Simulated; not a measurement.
# Energy profile

The step: C₂H₆AlF ([CH3][Al]([CH3])[F]) + HBr → CH₃AlBrF ([CH3][Al]([F])[Br]) + CH₄; bonds formed: C2–H5; dative contacts that become bonds: Al1–Br6; bonds broken: Al1–C2, H5–Br6 (atoms numbered as in the saddle structure below).

Al1  (-0.397, 0.505, 0.221)
C2  (1.458, -0.104, 0.713)
C3  (-1.062, 0.209, -1.573)
F4  (-0.884, 1.815, 1.110)
H5  (0.140, -1.006, 1.422)
Br6  (-1.274, -1.546, 1.703)
H7  (1.854, -0.872, 0.045)
H8  (1.804, -0.310, 1.730)
H9  (1.957, 0.844, 0.454)
H10  (-2.144, 0.362, -1.620)
H11  (-0.604, 0.907, -2.282)
H12  (-0.849, -0.804, -1.922)
(Å)

Electronic energies by CCSD(T) at an estimated basis limit (MP2 extrapolated from triple and quadruple zeta, plus CCSD(T) − MP2 in triple zeta), on PBE0-D4/def2-TZVP structures; C2H7AlBrF, closed shell; no counterpoise correction. Program: an electronic-structure code. Basis: def2-TZVPP and def2-QZVPP. Cores are frozen in the correlated methods. Filled d shells of the heavier atoms are correlated. The def2 sets are not built for correlating such inner shells, so the correlated values are less sure here. Extrapolation: Hartree–Fock as exp(−7.88 √X), correlation as X^−2.97.

Task: Give the profile in kJ/mol, counted from the separated reactants. (To be estimated.)

Result: By the calculation:
| point | kJ/mol |
| --- | --- |
| separated: C2H6AlF (linked as [CH3][Al]([CH3])[F]; Al1, C2, C3, F4, H7, H8, H9, H10, H11, H12; singlet) + HBr (H5, Br6; singlet) | 0.0 |
| start structure | -30.4 |
| saddle | 9.6 |
| end structure | -184.8 |
| separated: CH3AlBrF (linked as [CH3][Al]([F])[Br]; Al1, C3, F4, Br6, H10, H11, H12; singlet) + CH4 (C2, H5, H7, H8, H9; singlet) | -171.6 |

No T1 diagnostic of these runs exceeds 0.011.

For scale, one of the runs: CCSD(T)/def2-TZVPP, 281 basis functions, launched by `dft run in.yaml --threads 8 --pin off --events-out ev --progress --plain --max-ram 19148MiB`. Time: 4.2 min of wall clock on 8 CPU threads of an Arm Neoverse V1; the host was shared. Peak host memory: 8.3 GiB.
